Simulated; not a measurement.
Md XII, configuration [Rn] 5f4.

Calculated with a radial shooting solver on a logarithmic mesh with Libxc functionals: scalar-relativistic Kohn-Sham, LDA (Slater exchange, VWN5 correlation), spin-polarised, spherical densities, finite nucleus; open shells are filled with parallel spins first (spin-orbit coupling, left out, can overturn this in heavy ions); Fermi nuclear charge, rms radius 5.89 fm (estimated from 0.836 A^(1/3) + 0.57 fm).

Energy parts (eV):
total: -967538.54
kinetic: 1188643.76
electron-nucleus: -2477494.16
Hartree: 335865.66
exchange-correlation: -14553.81

Orbitals (lengths in bohr, moments of r in powers of bohr; r(90%) holds 90 % of the orbital's charge):
orbital  occ.  eigenvalue (eV)       <r^4>      <r>  <1/r>  r(90%)
1s up       1        -146320.6   1.173e-07  0.01181  146.6  0.0221
1s down     1        -146320.6   1.173e-07  0.01181  146.6  0.0221
2s up       1        -28569.68  0.00001528  0.04954  34.63  0.0778
2s down     1        -28569.62  0.00001528  0.04954  34.63  0.0778
2p up       3        -22911.70  0.00001548  0.04752  27.26  0.0780
2p down     3        -22911.64  0.00001548  0.04752  27.26  0.0780
3s up       1        -7586.333   0.0005375   0.1282  12.63   0.189
3s down     1        -7585.472   0.0005374   0.1282  12.63   0.189
3p up       3        -6048.444   0.0006943   0.1346  10.60   0.202
3p down     3        -6047.537   0.0006942   0.1346  10.60   0.202
3d up       5        -4899.789   0.0005441   0.1231  9.710   0.190
3d down     5        -4899.043   0.0005440   0.1231  9.711   0.190
4s up       1        -2191.442     0.01035   0.2748  5.545   0.393
4s down     1        -2190.819     0.01035   0.2748  5.545   0.393
4p up       3        -1690.479     0.01517   0.3003  4.742   0.433
4p down     3        -1689.892     0.01516   0.3002  4.742   0.433
4d up       5        -1253.029     0.01854   0.3100  4.276   0.457
4d down     5        -1252.376     0.01851   0.3099  4.277   0.457
4f up       7        -814.0187     0.01843   0.2988  3.940   0.458
4f down     7        -813.1198     0.01837   0.2987  3.941   0.458
5s up       1        -670.0233      0.1605   0.5520  2.595   0.776
5s down     1        -667.4182      0.1597   0.5513  2.600   0.775
5p up       3        -505.7993      0.2646   0.6227  2.214   0.881
5p down     3        -502.6986      0.2637   0.6219  2.218   0.880
5d up       5        -350.9410      0.4512   0.7029  1.899    1.01
5d down     5        -347.5941      0.4518   0.7026  1.901    1.01
5f up       4        -202.9253       1.060   0.8464  1.520    1.26
5f down     0        -199.6781       1.084   0.8495  1.516    1.27
6s up       1        -244.5941       2.339    1.088  1.247    1.51
6s down     1        -242.1614       2.382    1.093  1.239    1.52
6p up       3        -193.4027       4.175    1.257  1.056    1.75
6p down     3        -191.6394       4.268    1.264  1.047    1.76

The highest occupied level is 6p down at -191.64 eV. The configuration is held as typed, so some empty levels lie below it. The spin density at the nucleus is -22.67 e/bohr^3 (1s 0.02, 2s -6.77, 3s -27.35, 4s 18.30, 5s -84.54, 6s 77.67). The density falls to 0.001 e/bohr^3 at r = 2.56 bohr. Summed over all electrons, <r^2> = 29.05 bohr^2, which gives a Langevin (diamagnetic) susceptibility term of -23 x 10^-6 cm^3/mol. The electron density at the nucleus is 1.489e+07 e/bohr^3 (large components only). For comparison, the ionisation energy in NIST's Atomic Spectra Database is 215 eV (theoretical). In exact Kohn-Sham theory the highest level is minus the ionisation energy, but local and semilocal functionals leave it too shallow, through self-interaction and a potential that decays too fast; potentials with the right tail come closer.

Time and hardware: the run behind this needed 0.34 s of wall time on one thread (processor not recorded).
